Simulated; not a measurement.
Harmonic frequencies (cm⁻¹) at PBE0-D4/def2-TZVP from the program: 43, 60, 79, 179, 190, 390, 490, 516, 582, 726, 728, 739, 753, 954, 959, 992, 1046, 1556, 2048, 2185, 2207, 2213, 3626, 3736.

Each molecule was computed in one conformer, which needn't be the lowest.

Task: Which molecule is it?
A. `[SiH3][O][GaH2]`
B. `[NH2][GaH][O][SiH3]`
C. `[NH2][Ga]([Cl])[O][SiH3]`
D. `C[O][Ga]([F])[SH]`

Result: B.

Wall-clock times of runs on species here: PBE0-D4/def2-TZVP vibrational analysis (4 runs), 48 s to 1.7 min each. They ran on 2 to 4 threads of AMD EPYC 7R13 or Arm Neoverse V2 (where recorded), plus one NVIDIA H100 GPU for 2 of the runs. Some shared hosts and GPUs; development build.
